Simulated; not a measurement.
Excited configurations of Fm3+: one electron is placed in a higher orbital outside [Rn] 5f10. The ground configuration is [Rn] 5f11. Calculated with a radial shooting solver on a logarithmic mesh with Libxc functionals: Dirac Kohn-Sham, PBEsol, spin-unpolarised, spherical densities, finite nucleus; open shells fill j = l - 1/2 first; Fermi nuclear charge, rms radius 5.89 fm (estimated from 0.836 A^(1/3) + 0.57 fm). Excitation = E - E(ground); binding = E(ion) - E, where the ion is the core of charge +4; n* = 4/sqrt(2 binding) in atomic units, and the quantum defect is n - n*.

| outer orbital | excitation (eV) | binding (eV) | quantum defect | <r> (bohr) |
|---|---|---|---|---|
| 6d3/2 | 10.788 | 30.845 | 3.343 | 2.174 |
| 6f5/2 | 27.837 | 13.796 | 2.028 | 4.408 |
| 7p1/2 | 17.139 | 24.494 | 4.019 | 3.254 |
| 7d3/2 | 26.415 | 15.218 | 3.218 | 4.839 |
| 7f5/2 | 32.533 | 9.100 | 2.109 | 7.639 |

The Delta-SCF ionisation energy is 41.633 eV (NIST Atomic Spectra Database: 39.3 eV, semi-empirical). Self-interaction in the functional shifts the binding energies and quantum defects, so they are the method's values and not measured ones. Spin polarisation and multiplet splitting are left out, so open shells lie too high by an amount that depends on their filling.

Beside tabulated values, note that spin-unpolarised runs miss the spin-polarisation part of the exchange energy of open shells.

Timing: 7 timed runs behind this took 0.25 to 0.31 s of wall time each (median 0.28 s), on one thread (processor not recorded).
